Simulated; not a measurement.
PBE against PBE0 for F3H5Si3 (SMILES F[SiH2][SiH](F)[SiH2]F), multiplicity 1. Each level is taken at its own relaxed geometries (where no basis is named, def2-TZVP; DFT functionals carry a dispersion term only where D3 is named).

The structure compared is the lowest at PBE0 among those that both levels reach and that pass the checks made (modes over 15 cm⁻¹, clear bonding, no singlet with degenerate open orbitals and, where defined, T1 under 0.022 for singlets or 0.03 for open shells and <S²> within 0.1 of the pure value). Its geometry at PBE0:

```xyz
11

F     -2.6531     0.4086     1.8957
Si    -1.6790     0.7652     0.6719
Si     0.2802    -0.5355     0.7593
F      1.2043    -0.0703     1.9940
Si     1.4836    -0.3820    -1.2590
F      1.5237     1.1460    -1.7541
H     -1.3724     2.2156     0.7352
H     -2.3973     0.4578    -0.5932
H     -0.0658    -1.9704     0.9674
H      2.8836    -0.8544    -1.1117
H      0.7923    -1.1807    -2.3052
```
Charge 0, spin multiplicity 1.

```json
[
 {"quantity": "F[SiH2][SiH](F)[SiH2]F (C1) above F[SiH2][SiH](F)[SiH2]F (C1) [another conformation, F–Si–Si–F torsions 69/180° against 70/79°] (kcal/mol)", "PBE": "0.4", "PBE0": "0.4", "PBE − PBE0": "+0.1"},
 {"quantity": "F[SiH2][SiH](F)[SiH2]F (Cs) above F[SiH2][SiH](F)[SiH2]F (C1) [another conformation, F–Si–Si–Si torsions 53/54° against 43/167°] (kcal/mol)", "PBE": "0.2", "PBE0": "0.1", "PBE − PBE0": "0.0"},
 {"quantity": "mean F–Si bond (Å)", "PBE": "1.627", "PBE0": "1.607", "PBE − PBE0": "+0.020"},
 {"quantity": "mean Si–H bond (Å)", "PBE": "1.497", "PBE0": "1.487", "PBE − PBE0": "+0.010"},
 {"quantity": "mean Si–Si bond (Å)", "PBE": "2.364", "PBE0": "2.354", "PBE − PBE0": "+0.010"},
 {"quantity": "highest mode (cm⁻¹)", "PBE": "2175", "PBE0": "2242", "PBE − PBE0": "-67"},
 {"quantity": "harmonic zero-point energy (kcal/mol)", "PBE": "31.60", "PBE0": "32.79", "PBE − PBE0": "-1.20"}
]
```

Energy differences are electronic, without zero-point terms. The ab initio and DFT runs are restricted. Only some starts were tried; other isomers or loose complexes may lie lower. Modes are matched by rank, not by symmetry. 

PBE0 is itself an approximate functional, so these are differences between two approximations. Differences are taken before rounding.
Bonds are judged by distance (1.2 times the sum of covalent radii, 1.32 for bridging hydrogen, 1.5 where pieces are held stiffly; atoms across a flat four-ring of two O, N, S or halogen bridges, and doubly bridged s-block atoms, are not joined).
